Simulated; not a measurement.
`FBS` + `CCO` → `CCOBF` + H₂S  (ligand exchange at a B–S bond)

Calculated with an electronic-structure code (gas phase, PBE0-D4/def2-TZVP geometries, no zero-point term in ΔE). CCSD(T)/CBS adds triple-zeta CCSD(T) − MP2 to the extrapolated MP2 energy (def2 sets, frozen cores). This one scheme is used for every species. DFT in def2-TZVPP. One conformer a species, not always the lowest.

| level | ΔE (kcal/mol) |
| --- | --- |
| BHLYP-D4 | -19.8 |
| CAM-B3LYP-D4 | -20.0 |
| ωB97M-V | -18.5 |
| BHLYP | -19.7 |
| RPA@PBE/def2-TZVPP | -18.4 |
| MP2/def2-SVP | -20.6 |
| MP2/def2-TZVPP | -18.1 |
| HF/def2-QZVPP | -21.2 |

(1) What does CCSD(T)/CBS give? (Estimate.)

Largest T1 diagnostic among the species: 0.014.

## Answers

(1) Computed: -18.2 kcal/mol. The listed levels differ from it by -1.6, -1.8, -0.3, -1.5, -0.2, -2.4, 0.1, -3.0 kcal/mol.

Leaving LDA and LC-ωPBE aside and taking each functional with its dispersion term where it has one, the values, not all of them listed here, spread over 4.8 kcal/mol, from CAM-B3LYP-D4 to revPBE-D4. LDA lies −2.2 kcal/mol from PBE without D4. From PBE to PBE0 (25 % exact exchange), in def2-TZVPP and without D4, ΔE moves by −0.8 kcal/mol. In def2-TZVPP, CCSD(T) changes the Hartree–Fock value by +2.3 kcal/mol (the triples alone add +0.5 kcal/mol) and MP2 changes it by +2.8 kcal/mol.

CCSD(T)/CBS has its own doubt, a few kJ/mol and more with outer-core shells, so smaller differences from it don't rank the levels.

Wall times of runs on species here (3 to 11 atoms): revPBE-D4/def2-TZVPP single point (4 runs), 0.15 to 1.8 s each on 2 to 4 threads; CAM-B3LYP-D4/def2-TZVPP single point (4 runs), 0.25 to 2.6 s each on 2 to 4 threads; PBE0-D4/def2-TZVP relaxation (4 runs), 0.6 to 20 s each on 2 to 4 threads; CCSD(T)/def2-QZVPP single point (2 runs), 8 s to 3.1 min each on 2 threads. The processor wasn't recorded. The program was a development build.
